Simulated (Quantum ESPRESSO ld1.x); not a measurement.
All-electron atom: Pa XLVII in [Kr] 4d9 (the NIST ground configuration). Method: scalar-relativistic Kohn-Sham, LDA (Slater exchange, VWN5 correlation), spin-polarised, spherical densities, point nucleus; open shells are filled with parallel spins first; computed with ld1.x of Quantum ESPRESSO 7.5.

Unscreened Slater integrals over Kohn-Sham orbitals (hartree). They are taken over the spin-up orbitals. Empty in this configuration: 5p, 5s.

integral,value
"F0(5p,5p)",1.5843
"F2(5p,5p)",0.83601
"F0(5p,5s)",1.6245
"G1(5p,5s)",1.0838
"F0(5p,4d)",1.8994
"F2(5p,4d)",0.69293
"G1(5p,4d)",0.19402
"G3(5p,4d)",0.20086
"F0(5p,4p)",1.8995
"F2(5p,4p)",0.69438
"G0(5p,4p)",0.15274
"G2(5p,4p)",0.19796
"F0(5s,5s)",1.6703
"F0(5s,4d)",1.9751
"G2(5s,4d)",0.23208
"F0(5s,4p)",1.9750
"G1(5s,4p)",0.20656
"F0(4d,4d)",2.7878
"F2(4d,4d)",1.4180
"F4(4d,4d)",0.96587
"F0(4d,4p)",2.7825
"F2(4d,4p)",1.4220
"G1(4d,4p)",1.7674
"G3(4d,4p)",1.1325
"F0(4p,4p)",2.7854
"F2(4p,4p)",1.4469

Derived for the open shells (J is the average intra-shell exchange parameter used in DFT+U). 4d: Racah B = F2/49 - 5 F4/441 = 0.01799 hartree, C = 35 F4/441 = 0.07666 hartree, C/B = 4.26, F4/F2 = 0.681, J = (F2 + F4)/14 = 0.1703 hartree.

The run behind this took 0.83 s of wall time on one thread (processor not recorded).
